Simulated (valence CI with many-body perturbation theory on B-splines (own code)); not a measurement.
The numbers below are computed, except where a source is named.
Energy levels of Mc⁹⁹⁺

Level of theory: valence CI with perturbative core correlation (CI+MBPT): six valence electrons over a frozen Dirac-Fock core [Ne], a basis of 9 s, 9 p, 8 d, 6 f, 3 g, 1 h functions for each j, with the one-electron correlation potential Σ1, the two-electron term Σ2, the three-electron term Σ3, Breit, model QED; selected CI, second order for the rest, scaled by the run's own slope (own B-spline code, finite nucleus).

No measured spectrum was set against this ion. As an estimate, large intervals hold to a few tenths of a per cent, small ones and those within an open d or f shell to about a per cent. Among the levels kept, up to 1800 cm⁻¹ of a level comes from second order outside the variational space, and about a tenth of that is noise between levels of different J, which matters for small intervals. The start configuration was taken from a lighter ion of the sequence.

Levels 1 to 45 of 49, with energies above the lowest level, (3s^2 3p1/2^2 3p3/2^2) J=2. "Leading %" is the weight of the configuration and term that name the level; weights of strongly mixed levels are sums over their largest components and can fall short, so below about 35 % the name and the second component can differ from the true leading terms, or belong to a minority configuration. In the jj column 3d3/2^4 stands for four electrons in 3d with j = 3/2.

```tsv
No.	Configuration	Term	J	E (Ry)	Leading %	Leading jj	g
1	3s²3p⁴	³P	2	0.00	67	3s^2 3p1/2^2 3p3/2^2 (100 %)	1.300
2	3s²3p⁴	¹S	0	2.62	66	3s^2 3p1/2^2 3p3/2^2 (100 %)	
3	3s²3p³3d	³D°	2	30.95	33	3s^2 3p1/2^2 3p3/2 3d3/2 (100 %)	1.026
4	3s²3p³3d	³F°	3	32.05	27	3s^2 3p1/2^2 3p3/2 3d3/2 (100 %)	1.037
5	3s²3p³3d	³D°	1	32.17	37	3s^2 3p1/2^2 3p3/2 3d3/2 (100 %)	1.042
6	3s²3p³3d	³P°	0	32.26	66	3s^2 3p1/2^2 3p3/2 3d3/2 (100 %)	
7	3s²3p²3d²	³F	2	63.28	41	3s^2 3p1/2^2 3d3/2^2 (100 %)	0.755
8	3s²3p²3d²	³P	0	66.78	60	3s^2 3p1/2^2 3d3/2^2 (100 %)	
9	3s²3p³3d	³F°	4	75.91	52	3s^2 3p1/2^2 3p3/2 3d5/2 (100 %)	1.218
10	3s²3p³3d	³D°	2	77.21	34	3s^2 3p1/2^2 3p3/2 3d5/2 (100 %)	1.185
11	3s²3p³3d	³D°	3	79.34	48	3s^2 3p1/2^2 3p3/2 3d5/2 (100 %)	1.200
12	3s²3p³3d	³D°	1	80.95	30	3s^2 3p1/2^2 3p3/2 3d5/2 (100 %)	1.059
13	3s²3p²3d²	³F	3	109.07	34	3s^2 3p1/2^2 3d3/2 3d5/2 (100 %)	1.049
14	3s²3p²3d²	³P	2	110.46	23	3s^2 3p1/2^2 3d3/2 3d5/2 (100 %)	1.137
15	3s²3p²3d²	¹G	4	110.80	27	3s^2 3p1/2^2 3d3/2 3d5/2 (100 %)	1.020
16	3s²3p²3d²	³P	1	111.35	39	3s^2 3p1/2^2 3d3/2 3d5/2 (100 %)	1.473
17	3s²3p²3d²	³F	4	155.89	35	3s^2 3p1/2^2 3d5/2^2 (100 %)	1.163
18	3s²3p²3d²	³P	2	157.26	23	3s^2 3p1/2^2 3d5/2^2 (100 %)	1.171
19	3s²3p²3d²	³P	0	160.60	62	3s^2 3p1/2^2 3d5/2^2 (100 %)	
20	3s²3p⁴	³P	1	253.87	100	3s^2 3p1/2 3p3/2^3 (100 %)	1.471
21	3s²3p⁴	¹D	2	254.81	67	3s^2 3p1/2 3p3/2^3 (100 %)	1.124
22	3s3p⁵	³P°	2	280.26	83	3s 3p1/2^2 3p3/2^3 (83 %)	1.414
23	3s²3p³3d	⁵D°	1	282.02	27	3s^2 3p1/2 3p3/2^2 3d3/2 (64 %)	1.156
24	3s²3p³3d	³F°	2	283.22	41	3s^2 3p1/2 3p3/2^2 3d3/2 (97 %)	1.020
25	3s²3p³3d	⁵D°	0	283.47	55	3s^2 3p1/2 3p3/2^2 3d3/2 (100 %)	
26	3s²3p³3d	³G°	3	284.04	38	3s^2 3p1/2 3p3/2^2 3d3/2 (100 %)	1.024
27	3s²3p³3d	³D°	1	284.08	29	3s^2 3p1/2 3p3/2^2 3d3/2 (71 %)	1.050
28	3s²3p³3d	³G°	4	284.63	50	3s^2 3p1/2 3p3/2^2 3d3/2 (100 %)	1.012
29	3s²3p³3d	³F°	2	286.83	70	3s^2 3p1/2 3p3/2^2 3d3/2 (98 %)	0.757
30	3s²3p³3d	³D°	3	289.02	32	3s^2 3p1/2 3p3/2^2 3d3/2 (100 %)	1.131
31	3s²3p³3d	³D°	2	290.41	35	3s^2 3p1/2 3p3/2^2 3d3/2 (88 %)	1.230
32	3s²3p³3d	³P°	1	291.39	29	3s^2 3p1/2 3p3/2^2 3d3/2 (91 %)	1.258
33	3s²3p³3d	³D°	1	293.16	28	3s^2 3p1/2 3p3/2^2 3d3/2 (73 %)	1.019
34	3s3p⁴3d	⁵D	2	309.22	30	3s 3p1/2^2 3p3/2^2 3d3/2 (94 %)	1.354
35	3s3p⁴3d	⁵P	1	309.66	37	3s 3p1/2^2 3p3/2^2 3d3/2 (94 %)	1.679
36	3s3p⁴3d	⁵D	3	310.47	26	3s 3p1/2^2 3p3/2^2 3d3/2 (97 %)	1.246
37	3s3p⁴3d	³F	4	310.86	38	3s 3p1/2^2 3p3/2^2 3d3/2 (94 %)	1.173
38	3s3p⁴3d	³D	1	312.78	28	3s 3p1/2^2 3p3/2^2 3d3/2 (70 %)	1.049
39	3s²3p²3d²	⁵G	2	313.30	17	3s^2 3p1/2 3p3/2 3d3/2^2 (62 %)	0.852
40	3s3p⁴3d	³G	3	314.23	17	3s 3p1/2^2 3p3/2^2 3d3/2 (59 %)	0.939
41	3s3p⁴3d	³P	0	314.24	57	3s 3p1/2^2 3p3/2^2 3d3/2 (74 %)	
42	3s3p⁴3d	³D	1	314.25	32	3s 3p1/2^2 3p3/2^2 3d3/2 (51 %)	0.401
43	3s3p⁴3d	³D	2	315.20	28	3s 3p1/2^2 3p3/2^2 3d3/2 (84 %)	1.092
44	3s²3p²3d²	⁵G	3	316.61	24	3s^2 3p1/2 3p3/2 3d3/2^2 (77 %)	0.934
45	3s²3p²3d²	³H	4	316.61	37	3s^2 3p1/2 3p3/2 3d3/2^2 (94 %)	0.959
```

The ionisation energy to 3s²3p³ ²P°3/2 of the next ion comes out as 16930 eV. All 49 levels together are meant to be complete up to 322.89 Ry.

Run time: the calculation behind this took 5.7 min (wall time) on one thread of Intel Xeon at 2.3 GHz. The host was shared, so the time is rough.
